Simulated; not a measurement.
Calculated with an electronic-structure code (gas phase, PBE0-D4/def2-TZVP geometries, no zero-point term in ΔE). CCSD(T)/CBS is the MP2 limit (def2-TZVPP, def2-QZVPP) plus CCSD(T) − MP2 in def2-TZVPP, frozen cores. DFT in def2-TZVPP. For Ge outer-core shells are correlated without core-valence functions, which leaves a few kJ/mol of doubt a bond. Scalar relativity is left out up to krypton. Each species was taken in one conformer, which may not be the lowest.

`[NH2][Al]1[CH2][O]1` + `[OH][GeH]([F])[F]` → `[F][Al]1[CH2][O]1` + `[NH2][GeH]([OH])[F]`  (redistribution)

```json
{"level": "LDA (SPW92)", "ΔE (kcal/mol)": "-6.9"}
{"level": "PBE-QIDH", "ΔE (kcal/mol)": "-7.9"}
{"level": "r2SCAN", "ΔE (kcal/mol)": "-7.0"}
{"level": "BHLYP", "ΔE (kcal/mol)": "-7.2"}
```

Problem. What does CCSD(T)/CBS give? (An estimate is asked.)

Solution. Computed: -9.1 kcal/mol. The listed levels differ from it by 2.2, 1.2, 2.1, 1.9 kcal/mol.

Largest T1 diagnostic among the species: 0.015.

At CCSD(T), def2-SVP lies +2.2 kcal/mol from the extrapolated value and def2-TZVPP +0.7 kcal/mol. Leaving LDA and LC-ωPBE aside and taking each functional with its dispersion term where it has one, the values, not all of them listed here, spread over 1.3 kcal/mol, from PBE-QIDH to B97M-V.

CCSD(T)/CBS has its own doubt, a few kJ/mol and more with outer-core shells, so smaller differences from it don't rank the levels.

Wall-clock times of runs on species here (6 to 8 atoms): LC-wPBE/def2-TZVPP single point (3 runs), 1.5 to 3.4 s each; CCSD(T)/def2-SVP single point (4 runs), 1.1 to 8 s each; PBE0-D4/def2-TZVP relaxation (4 runs), 15 to 42 s each; PBE0-D4/def2-TZVP vibrational analysis (4 runs), 45 s to 2.5 min each. They ran on 2 threads of various AMD EPYC and Arm Neoverse processors. The hosts were shared, so the times are rough. The program was a development build.
